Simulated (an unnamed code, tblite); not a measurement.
Forces on AuMe3(PF3) (C3H9AuF3P) at its PBE-D4/def2-SVP geometry. Charge 0, multiplicity 1.

In the def2 sets Au takes a core potential; there is no spin–orbit coupling. The xTB rows come from tblite.

GFN1-xTB (tblite), largest force 0.79 eV/Å:

```xyz
17
positions Å, forces eV/Å
Au    0.057   -0.062    0.069    0.042    0.041   -0.101
C     0.796    0.320   -1.925    0.148    0.017   -0.212
H     1.272    1.322   -1.952   -0.299   -0.704   -0.110
H     0.008    0.285   -2.705    0.567    0.063    0.509
H     1.561   -0.440   -2.174   -0.443    0.587   -0.020
C     1.844   -1.025    0.491   -0.003   -0.055   -0.089
H     1.954   -1.187    1.578    0.101    0.042   -0.782
H     2.676   -0.412    0.096   -0.447   -0.542    0.366
H     1.817   -1.997   -0.040    0.200    0.620    0.451
C    -0.570   -0.485    2.073   -0.018   -0.075    0.276
H     0.092    0.062    2.775   -0.533   -0.444   -0.325
H    -0.461   -1.572    2.260   -0.127    0.747    0.061
H    -1.619   -0.192    2.274    0.719   -0.226   -0.058
P    -1.893    1.057   -0.530   -0.218    0.145   -0.155
F    -3.141    1.203    0.465    0.244    0.030   -0.311
F    -2.674    0.525   -1.822    0.193    0.235    0.406
F    -1.718    2.595   -0.933   -0.127   -0.481    0.097
```

GFN2-xTB (tblite), largest force 1.07 eV/Å:

```
Au 0.959 -0.458 0.129
C 0.044 -0.013 0.195
H -0.300 -0.690 -0.066
H 0.441 0.031 0.517
H -0.493 0.611 -0.030
C -0.273 0.073 -0.178
H 0.088 0.065 -0.857
H -0.501 -0.563 0.409
H 0.197 0.670 0.496
C 0.180 -0.033 -0.069
H -0.552 -0.432 -0.354
H -0.153 0.775 0.040
H 0.636 -0.177 -0.130
P 0.266 -0.172 0.034
F 0.154 0.285 -0.816
F -0.049 0.677 0.629
F -0.644 -0.650 0.051
```

PBE0-D4/def2-TZVP (unnamed code), largest force 1.94 eV/Å:

```
Au -0.146 0.094 -0.045
C 0.122 0.016 -0.164
H -0.244 -0.496 0.023
H 0.398 0.020 0.377
H -0.387 0.375 0.146
C 0.169 -0.112 0.015
H -0.068 0.091 -0.552
H -0.428 -0.305 0.196
H 0.016 0.485 0.264
C 0.007 -0.068 0.196
H -0.323 -0.268 -0.359
H -0.047 0.540 -0.103
H 0.524 -0.157 -0.080
P -1.524 0.987 -0.677
F 1.368 -0.129 -1.157
F 0.832 0.651 1.478
F -0.269 -1.724 0.441
```

Wall-clock times with 17 atoms in the input: PBE0-D4/def2-TZVP single point in the unnamed code, 24 s on 4 threads, on Arm Neoverse N1. The hosts were shared, and the unnamed code was a development build.
